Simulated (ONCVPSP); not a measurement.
LDA (Perdew-Zunger) ONCV dataset for Ce (Z = 58), scalar-relativistic all-electron reference.

ONCVPSP 4.0.1 was run on this input:

```
# ATOM AND REFERENCE CONFIGURATION
# atsym  z   nc   nv     iexc    psfile
  Ce 58.00    9    5        3      upf
#
#   n    l    f
    1    0    2.00
    2    0    2.00
    2    1    6.00
    3    0    2.00
    3    1    6.00
    3    2   10.00
    4    0    2.00
    4    1    6.00
    4    2   10.00
    4    3    1.00
    5    0    2.00
    5    1    6.00
    5    2    1.00
    6    0    1.50
#
# PSEUDOPOTENTIAL AND OPTIMIZATION
# lmax
    3
#
#   l,   rc,      ep,       ncon, nbas, qcut
    0    2.55    0.00    3    5    4.70
    1    2.85    0.00    4    7    6.00
    2    2.35    0.00    4    7    4.70
    3    1.00    0.00    4    9   18.30
#
# LOCAL POTENTIAL
# lloc, lpopt,  rc(5),   dvloc0
    4    4    0.90    4.00
#
# VANDERBILT-KLEINMAN-BYLANDER PROJECTORs
# l, nproj, debl
    0    2    2.30
    1    2    1.90
    2    2    2.40
    3    2    2.40
#
# MODEL CORE CHARGE
# icmod, fcfact, rcfact
    3    2.75    1.15
#
# LOG DERIVATIVE ANALYSIS
# epsh1, epsh2, depsh
   -3.00    5.00    0.02
#
# OUTPUT GRID
# rlmax, drl
    6.00    0.01
#
# TEST CONFIGURATIONS
# ncnf
    4
# nvcnf
#   n    l    f
    5
    4    3    1.00
    5    0    2.00
    5    1    6.00
    5    2    1.00
    6    0    2.00
#
    5
    4    3    1.00
    5    0    2.00
    5    1    6.00
    5    2    1.00
    6    0    1.00
#
    5
    4    3    1.00
    5    0    2.00
    5    1    6.00
    5    2    1.00
    6    0    0.00
#
    5
    4    3    0.00
    5    0    2.00
    5    1    6.00
    5    2    2.00
    6    0    1.00
#
```

Command:

```bash
oncvpsp.x < Ce.dat > Ce.out
```

Resulting log (shortened: citation, most of the input echo, consistency checks and plot data are left out):

```
ONCVPSP  (Optimized Norm-Conservinng Vanderbilt PSeudopotential)
scalar-relativistic version 4.0.1

test_data: must have ncon+3 <= nbas <= ncon+5, l=   0
 for nproj=2
ERROR: test_data found   1 ERROR; stopping
```

The run stopped because the input breaks a rule of the program on the basis size: nbas must lie between ncon + 3 and ncon + 5.

The run took about 0.01 s on one core of a shared server CPU.
